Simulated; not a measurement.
Species: Tc V. Configuration: [Kr] 4d2.5 5s0.5 (fractional occupations, a model configuration).

All-electron calculation, non-relativistic Kohn-Sham, PBE, spin-unpolarised, spherical densities, point nucleus; relativity is left out, which matters for an element this heavy. Program: a radial shooting solver on a logarithmic mesh with Libxc functionals.

Energy parts (eV):
total: -114357.794
kinetic: 114307.970
electron-nucleus: -270215.435
Hartree: 44929.129
exchange-correlation: -3379.458

Orbitals (lengths in bohr, moments of r in powers of bohr; <r^-3> diverges for s and p1/2):
| orbital | occ. | eigenvalue (eV) | <r^4> | <r^-3> |
|---|---|---|---|---|
| 1s | 2 | -20370.05 | 7.163e-06 | - |
| 2s | 2 | -2899.455 | 0.001350 | - |
| 2p | 6 | -2680.901 | 0.0009030 | 2488 |
| 3s | 2 | -545.0145 | 0.06711 | - |
| 3p | 6 | -460.1474 | 0.06894 | 415.5 |
| 3d | 10 | -304.4316 | 0.06885 | 62.30 |
| 4s | 2 | -117.5739 | 2.428 | - |
| 4p | 6 | -92.1427 | 3.392 | 66.40 |
| 4d | 2.5 | -51.7282 | 8.882 | 6.744 |
| 5s | 0.5 | -38.2100 | 65.04 | - |
| 5p | 0 | -31.4069 | 102.1 | 12.40 |

The highest occupied level is 5s at -38.210 eV. The electron density at the nucleus is 5.554e+04 e/bohr^3. The density falls to 0.001 e/bohr^3 at r = 3.37 bohr. Summed over all electrons, <r^2> = 24.41 bohr^2, which gives a Langevin (diamagnetic) susceptibility term of -19.3 x 10^-6 cm^3/mol. Virial ratio -V/T = 2.00044.

The calculation behind this needed 0.11 s of wall time on one thread (processor not recorded).
